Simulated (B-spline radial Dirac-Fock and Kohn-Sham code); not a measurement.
# Two-hole binding energies of Ra⁵³⁺

System: Ra⁵³⁺, configuration [Ar] 3d10 4s2 4p5.

Level of theory: ΔSCF Dirac-Fock with Breit, self-energy and vacuum polarisation, finite nucleus, configuration average; an atomic code on a B-spline grid. U is the two-hole binding energy less the two single-hole energies, the effective repulsion of the holes after relaxation. Each two-hole energy is an average over J within one jj subconfiguration.

| holes | E(a) (eV) | E(b) (eV) | E(ab) (eV) | U (eV) |
| --- | --- | --- | --- | --- |
| 1s⁻² | 106858.4 | 106858.4 | 215656.6 | 1939.8 |
| 1s⁻¹ 2p1/2⁻¹ | 106858.4 | 21417.9 | 128919.2 | 642.9 |
| 1s⁻¹ 3p1/2⁻¹ | 106858.4 | 7294.1 | 114394.2 | 241.7 |
| 1s⁻¹ 3d3/2⁻¹ | 106858.4 | 6057.0 | 113118.0 | 202.6 |
| 2s⁻² | 22165.2 | 22165.2 | 44697.4 | 367.0 |
| 2s⁻¹ 3p1/2⁻¹ | 22165.2 | 7294.1 | 29653.7 | 194.4 |
| 2s⁻¹ 3d3/2⁻¹ | 22165.2 | 6057.0 | 28418.3 | 196.2 |
| 2s⁻¹ 3d5/2⁻¹ | 22165.2 | 5907.0 | 28261.6 | 189.4 |
| 2p1/2⁻¹ 3d3/2⁻¹ | 21417.9 | 6057.0 | ? | ? |
| 2p1/2⁻¹ 3d5/2⁻¹ | 21417.9 | 5907.0 | 27518.7 | 193.8 |
| 3p1/2⁻² | 7294.1 | 7294.1 | 14745.5 | 157.2 |
| 3d3/2⁻² | 6057.0 | 6057.0 | 12272.0 | 158.1 |
| 3d3/2⁻¹ 3d5/2⁻¹ | 6057.0 | 5907.0 | 12121.0 | 157.1 |
| 3d5/2⁻² | 5907.0 | 5907.0 | 11967.9 | 154.0 |

Question: Give the missing two-hole energy and U.

Answer: E(ab) = 27670.6 eV and U = 195.7 eV.

Values without a named source are computed, but for edge energies of neutral atoms, which are taken from tables.
